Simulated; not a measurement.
Question: Neutral hassium: order these configurations by energy. Calculated with a radial shooting solver on a logarithmic mesh with Libxc functionals: scalar-relativistic Kohn-Sham, PBEsol, spin-polarised, spherical densities, finite nucleus; Fermi nuclear charge, rms radius of each element as measured or else 0.836 A^(1/3) + 0.57 fm. Open shells are filled with parallel spins first. [Rn] 5f14 6d5 7s2 7p1; [Rn] 5f14 6d6 7s1 7p1; [Rn] 5f14 6d6 7s2; [Rn] 5f14 6d7 7s1.

Answer: From the lowest, in eV above it: [Rn] 5f14 6d6 7s2 0.000; [Rn] 5f14 6d7 7s1 2.820; [Rn] 5f14 6d5 7s2 7p1 3.020; [Rn] 5f14 6d6 7s1 7p1 5.104.

Cost: 4 timed runs behind this took 0.55 to 6.8 s of wall time each, on one thread (processor not recorded).
